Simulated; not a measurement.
All-electron atom: neutral protactinium in [Rn] 5f2 6d2 7s1 (not the ground configuration). All-electron calculation, scalar-relativistic Kohn-Sham, SCAN, spin-unpolarised, spherical densities, finite nucleus; meta-GGA in the generalised Kohn-Sham scheme; Fermi nuclear charge, rms radius 5.6995 fm. Program: a radial shooting solver on a logarithmic mesh with Libxc functionals.

Normalised radial functions P(r) = r R(r), r in bohr:

r              5d       6d
0.002343   0.0002   0.0001
0.00275    0.0004   0.0001
0.003227   0.0005   0.0001
0.003787   0.0008   0.0002
0.004444   0.0012   0.0003
0.005215   0.0019   0.0005
0.00612    0.0029   0.0007
0.007182   0.0043   0.0010
0.008428   0.0065   0.0016
0.00989    0.0098   0.0024
0.0117     0.0150   0.0036
0.01373    0.0222   0.0054
0.01611    0.0326   0.0079
0.01891    0.0473   0.0114
0.02219    0.0678   0.0164
0.02604    0.0958   0.0232
0.03056    0.1327   0.0321
0.03586    0.1796   0.0434
0.04208    0.2365   0.0572
0.04938    0.3014   0.0728
0.05795    0.3689   0.0891
0.068      0.4295   0.1036
0.0798     0.4681   0.1126
0.0944     0.4651   0.1115
0.1108     0.4012   0.0956
0.13       0.2652   0.0621
0.1526     0.0585   0.0116
0.179     -0.1960  -0.0500
0.2101    -0.4469  -0.1099
0.2465    -0.6281  -0.1514
0.2893    -0.6727  -0.1579
0.3395    -0.5376  -0.1193
0.3984    -0.2273  -0.0380
0.4676     0.2047   0.0702
0.5487     0.6522   0.1741
0.6439     1.0130   0.2424
0.7617     1.2096   0.2477
0.8939     1.1938   0.1795
1.049      1.0231   0.0483
1.231      0.7714  -0.1150
1.445      0.5114  -0.2817
1.695      0.2942  -0.4283
1.989      0.1491  -0.5248
2.334      0.0636  -0.5750
2.74       0.0235  -0.5691
3.215      0.0072  -0.5271
3.773      0.0017  -0.4632
4.427      0.0003  -0.3862
5.237      0.0000  -0.3001
6.146      0.0000  -0.2205
7.212      0.0000  -0.1501
8.464      0.0000  -0.0936
9.932      0.0000  -0.0528
11.66      0.0000  -0.0267
13.68      0.0000  -0.0120

5d: eigenvalue -93.714 eV, 2 radial nodes at r = 0.159, 0.435 bohr, <r> = 0.907 bohr, 90 % of the charge inside 1.32 bohr. 6d: eigenvalue -1.850 eV, 3 radial nodes at r = 0.157, 0.423, 1.10 bohr, <r> = 3.46 bohr, 90 % of the charge inside 5.57 bohr.

The run behind this took 0.22 s on one thread (processor not recorded).
